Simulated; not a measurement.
Species: Es4+. Configuration: [Rn] 5f9. Calculated with a radial shooting solver on a logarithmic mesh with Libxc functionals: Dirac Kohn-Sham, SOGGA, spin-unpolarised, spherical densities, finite nucleus; open shells fill j = l - 1/2 first; Fermi nuclear charge, rms radius 5.85 fm (estimated from 0.836 A^(1/3) + 0.57 fm).

X-ray form factor f0, the Fourier transform of the density (f0(0) = 95):

sin(theta)/lambda (1/angstrom),f0 (electrons)
0.05,94.184
0.1,91.857
0.15,88.347
0.2,84.087
0.25,79.502
0.3,74.934
0.4,66.614
0.5,59.741
0.6,54.115
0.8,45.374
1,38.819
1.25,32.543
1.5,27.521
2,20.039

The calculation behind this took 0.2 s (wall time) on one thread of Arm Neoverse V2. The host was shared with other jobs, which can slow a run.
